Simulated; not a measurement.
# Molecular dynamics of CH5BClFOSi

Input:

```yaml
crystal:
  periodic: [false, false, false]
  atoms:
    - { symbol: F, position_ang: [-2.376798, -1.02038, 1.601285] }
    - { symbol: C, position_ang: [-1.555695, -0.230276, 0.817949] }
    - { symbol: O, position_ang: [-0.707663, -1.208444, 0.141379] }
    - { symbol: Si, position_ang: [0.348745, -0.336097, -0.885738] }
    - { symbol: B, position_ang: [1.710113, 0.77076, -0.013001] }
    - { symbol: Cl, position_ang: [3.13883, 1.324742, -0.892259] }
    - { symbol: H, position_ang: [-2.1435, 0.385032, 0.060275] }
    - { symbol: H, position_ang: [-0.937745, 0.504554, 1.447723] }
    - { symbol: H, position_ang: [-0.381413, 0.614315, -1.680335] }
    - { symbol: H, position_ang: [1.088304, -1.316763, -1.649328] }
    - { symbol: H, position_ang: [1.722532, 1.066665, 1.114097] }
basis:
  gaussian: { orbitals: STO-3G }
hamiltonian:
  xc: b3lyp
  dispersion: d4
md:
  timestep: 0.5
  n_steps: 266
  ensemble: nvt_langevin
  temperature: 1000.0
  initial_velocities: maxwell_boltzmann
  seed: 448149
  friction: 0.01
scf:
  lower_state_search: "off"
```

Run as:

```bash
$ dft run input.yaml --threads 1 --pin off --max-ram 2048MiB --backend cpu --events-out ev --progress --plain --runs-dir out
```

It goes on from the last frame of an earlier run, with new velocities.

Output, in part (step lines, the closing report, with atoms numbered from 0):

```
md step     0: t =     0.00 fs  T =   909.1 K  F+E_penalty+E_count = -26642.86413706 eV  E_kin = 1.292600 eV  (14 SCF iters)
[... lines left out ...]
Total energy: -26641.78686273 eV, -979.0676087536 hartree
Atom 0 at    -2.711379    -1.661003     0.903359 Å, force     1.662830     1.009658    -1.504756 eV/Å
Atom 1 at    -1.788719    -0.578044     0.454720 Å, force    -3.196138     0.361826     1.973195 eV/Å
Atom 2 at    -0.490686    -1.131977     0.298538 Å, force     1.988878    -0.073471    -1.352577 eV/Å
Atom 3 at     0.832041    -0.415459    -0.740788 Å, force    -0.449406     0.981878     1.478315 eV/Å
Atom 4 at     2.270528     0.526643     0.328444 Å, force    -0.563063     0.631289    -1.106548 eV/Å
Atom 5 at     2.684942     2.124334    -0.444146 Å, force     0.122990    -0.443362     0.593920 eV/Å
Atom 6 at    -2.271969    -0.031942    -0.458731 Å, force     0.768248    -0.652569     0.885147 eV/Å
Atom 7 at    -1.924665     0.090208     1.422385 Å, force     0.945618    -0.034722    -1.688091 eV/Å
Atom 8 at     0.658182     0.506084    -1.905937 Å, force    -0.789140    -0.760423     0.845841 eV/Å
Atom 9 at     1.685298    -1.448238    -1.232431 Å, force    -0.275870    -0.999381    -0.284329 eV/Å
Atom 10 at     3.028155     0.155341     1.146835 Å, force    -0.214948    -0.020723     0.159883 eV/Å
Dipole moment:    -0.076102     0.000312    -0.113614 e Å
```

The steps, from the saved trajectory:

| time (fs) | T (K) | potential energy less start (eV) |
| --- | --- | --- |
| 0 | 909 | 0.000 |
| 4 | 631 | 0.478 |
| 8 | 440 | 0.842 |
| 12 | 643 | 0.762 |
| 16 | 793 | 0.639 |
| 20 | 701 | 0.625 |
| 24 | 696 | 0.634 |
| 28 | 844 | 0.473 |
| 32 | 576 | 0.799 |
| 36 | 694 | 0.664 |
| 40 | 953 | 0.460 |
| 44 | 866 | 0.974 |
| 48 | 884 | 0.909 |
| 52 | 1045 | 0.756 |
| 56 | 771 | 1.234 |
| 60 | 919 | 1.135 |
| 64 | 937 | 1.070 |
| 68 | 825 | 1.286 |
| 72 | 1125 | 0.943 |
| 76 | 1417 | 0.635 |
| 80 | 1225 | 0.711 |
| 84 | 997 | 1.024 |
| 88 | 971 | 0.999 |
| 92 | 1179 | 0.670 |
| 96 | 961 | 0.936 |
| 100 | 836 | 1.009 |
| 104 | 1023 | 0.865 |
| 108 | 894 | 1.023 |
| 112 | 1041 | 0.785 |
| 116 | 1312 | 0.730 |
| 120 | 1184 | 0.931 |
| 124 | 1067 | 1.199 |
| 128 | 1106 | 0.990 |
| 132 | 921 | 1.150 |

All steps were run. A run of 0.13 ps of so small a system gives no equilibrium averages. Limits of this set-up: minimal basis.

The same pairs are bonded in the first frame and the last. Pairs count as bonded within 1.25 times the sum of covalent radii (0.12 Å more for H–H).

Last frame:

```xyz
11
Properties=species:S:1:pos:R:3
F -2.711 -1.661 0.903
C -1.789 -0.578 0.455
O -0.491 -1.132 0.298
Si 0.832 -0.415 -0.741
B 2.271 0.527 0.328
Cl 2.685 2.124 -0.444
H -2.272 -0.032 -0.459
H -1.925 0.090 1.422
H 0.658 0.506 -1.906
H 1.685 -1.448 -1.232
H 3.028 0.155 1.147
```

Run time: 9.3 min on 1 thread of Arm Neoverse V1, on a shared host, peak memory 0.1 GiB.
